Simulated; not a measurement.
Reactions of `FCCF`.

Isolated molecules relaxed with PBE0-D4/def2-TZVP; ΔE leaves out vibrations. CBS: MP2 limit from def2 TZ/QZ plus the TZ coupled-cluster correction, frozen cores. This one scheme is used for every species. Elements past krypton have def2 core potentials. For Sn outer-core shells are correlated without core-valence functions, which leaves a few kJ/mol of doubt a bond. One conformer a species, not always the lowest.

(1) Order these by ΔE at CCSD(T)/CBS, lowest first. (Estimate.)
A. `FCCF` + `CNBO` → `CNBOCF` + fluoromethane
B. `FCCF` + `[OH][SnH3]` → `FC[O][SnH3]` + fluoromethane
C. `FCCF` + `FC1=CN1` → `FCC1=C(F)N1` + fluoromethane
D. `FCCF` + ethanol → `CCOCCF` + H–F

Largest T1 diagnostic: 0.014, for `[OH][SnH3]`.

Answers

(1) D (-19.0 kJ/mol), C (-0.1 kJ/mol), B (+15.3 kJ/mol), A (+31.0 kJ/mol).

Wall times of runs on species here: PBE0-D4/def2-TZVP vibrational analysis (9 runs), 1.2 s to 2.9 min each. They ran on 2 to 8 threads of various AMD EPYC and Arm Neoverse processors (where recorded). Some shared hosts; development build.
